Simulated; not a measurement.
The structure below was handed to an optimiser as a first guess. [GeH5Si]+ (intended: bonds 3 Ge–H, 1 Ge–Si, 2 H–Si), torsions set: H3-Si1-Ge2-H5 = 0 deg.

```xyz
7

Si     1.3035    -0.1386     0.0076
Ge    -1.0674     0.1058    -0.0041
H      2.2648     0.9713    -0.0181
H      2.0593    -1.3956     0.0473
H     -1.3789     1.5645    -0.0416
H     -1.5745    -0.5839    -1.2282
H     -1.6067    -0.5233     1.2372
```
Charge +1, spin multiplicity 1.

Q: Where does a relaxation with PBE-D3(BJ)/def2-TZVP, restricted take it?

A: After 8 energy evaluations the energy has fallen by 2.85 kcal/mol and the intended bonds are there. The end point (Cs): probably a shallow saddle point (60i cm⁻¹; another run reaches a lower structure with the same bonds). The set torsions now read -1°. The lowest imaginary mode moves mainly H3, H4, H6, H7. The symmetry of the start probably held the run here.
Displaced along the imaginary mode, the structure relaxes by a further 0.04 kcal/mol and now the bonds are those of the previous point (now against before: another conformation, H–Ge–Si–H torsions 29/30/88/155° against 1/58/59/121/123/180°). The end point (Cs): minimum. The set torsions now read 29°.

Final geometry:
```xyz
7

Si     1.2800    -0.1216    -0.0017
Ge    -1.1112     0.1307    -0.0343
H      2.2252     0.9360     0.4619
H      1.9915    -1.3858    -0.3517
H     -1.3711     1.6274    -0.2443
H     -1.6188    -0.8352    -1.1119
H     -1.3963    -0.3491     1.4090
```

Bonds are judged by distance (1.2 times the sum of covalent radii, 1.32 for bridging hydrogen, 1.5 where pieces are held stiffly; atoms across a flat four-ring of two O, N, S or halogen bridges, and doubly bridged s-block atoms, are not joined).
